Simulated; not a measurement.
All-electron atom: Md in [Rn] 5f(up 7, down 6) 7s2.

Calculated with a radial shooting solver on a logarithmic mesh with Libxc functionals: scalar-relativistic Kohn-Sham, PBE, spin-polarised, spherical densities, point nucleus.

Energy parts (eV):
part                       energy
total                  -970195.06
kinetic                1199856.59
electron-nucleus      -2510896.61
Hartree                 356124.59
exchange-correlation    -15279.63

Orbitals (lengths in bohr, moments of r in powers of bohr):
orbital	occ.	eigenvalue (eV)	<r^4>
1s up	1	-146692.7	1.158e-07
1s down	1	-146692.7	1.158e-07
2s up	1	-28460.29	0.00001511
2s down	1	-28460.28	0.00001511
2p up	3	-22694.39	0.00001547
2p down	3	-22694.38	0.00001547
3s up	1	-7390.036	0.0005323
3s down	1	-7389.889	0.0005323
3p up	3	-5825.320	0.0006938
3p down	3	-5825.161	0.0006938
3d up	5	-4675.544	0.0005441
3d down	5	-4675.418	0.0005441
4s up	1	-1979.082	0.01028
4s down	1	-1978.988	0.01028
4p up	3	-1470.957	0.01517
4p down	3	-1470.881	0.01517
4d up	5	-1032.781	0.01860
4d down	5	-1032.695	0.01859
4f up	7	-592.5161	0.01867
4f down	7	-592.3767	0.01866
5s up	1	-455.5004	0.1656
5s down	1	-455.0735	0.1654
5p up	3	-292.4311	0.2858
5p down	3	-291.8885	0.2854
5d up	5	-141.7988	0.5489
5d down	5	-141.1800	0.5487
5f up	7	-5.6660	5.614
5f down	6	-5.0914	6.003
6s up	1	-62.2657	4.104
6s down	1	-61.7466	4.133
6p up	3	-25.4271	12.63
6p down	3	-25.0798	12.82
7s up	1	-4.1059	444.6
7s down	1	-4.0668	453.3

The highest occupied level is 7s down at -4.067 eV. The density falls to 0.001 e/bohr^3 at r = 4.98 bohr. Summed over all electrons, <r^2> = 86.22 bohr^2, which gives a Langevin (diamagnetic) susceptibility term of -68.3 x 10^-6 cm^3/mol.

The run behind this took 0.55 s (wall time) on one thread (processor not recorded).
